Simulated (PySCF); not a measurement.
C₂H₆FNSe, SMILES CN(C)[Se]F. Atoms are numbered in the order given.

```xyz
11

Se    -0.7660    -0.4103     0.0000
F     -1.3319     1.2938     0.0000
N      0.9906    -0.2215     0.0000
C      1.6672     0.1814    -1.2261
C      1.6672     0.1814     1.2261
H      1.7127     1.2815    -1.3287
H      2.6980    -0.2110    -1.2243
H      1.1346    -0.2306    -2.0936
H      2.6980    -0.2110     1.2243
H      1.7127     1.2815     1.3287
H      1.1346    -0.2306     2.0936
```
Charge 0, spin multiplicity 1.

Geometry: ωB97X-D3(BJ)/def2-SVP. This is a generated structure with no PubChem entry under its InChIKey; it may be hypothetical. The values are those of a single conformer.

Level of theory: PBE/def2-TZVP run with PySCF.

Atomic charges (e):

```tsv
atom	Mulliken	meta-Löwdin	Löwdin	IAO
Se1	0.25	0.51	0.36	0.57
F2	-0.33	-0.48	-0.25	-0.51
N3	-0.16	-0.26	-0.13	-0.32
C4	-0.27	-0.26	-0.35	-0.33
C5	-0.27	-0.26	-0.35	-0.33
H6	0.13	0.11	0.12	0.14
H7	0.12	0.12	0.12	0.15
H8	0.14	0.14	0.12	0.17
H9	0.12	0.12	0.12	0.15
H10	0.13	0.11	0.12	0.14
H11	0.14	0.14	0.12	0.17
```

Computed Mayer and Wiberg (Löwdin basis) orders of the bonds:
| bond | Mayer | Wiberg |
|---|---|---|
| Se1–F2 | 0.84 | 1.42 |
| Se1–N3 | 1.32 | 1.69 |
| N3–C4 | 0.95 | 1.33 |
| N3–C5 | 0.95 | 1.33 |
| C4–H6 | 0.96 | 0.92 |
| C4–H7 | 0.95 | 0.91 |
| C4–H8 | 0.96 | 0.91 |
| C5–H9 | 0.95 | 0.91 |
| C5–H10 | 0.96 | 0.92 |
| C5–H11 | 0.96 | 0.91 |
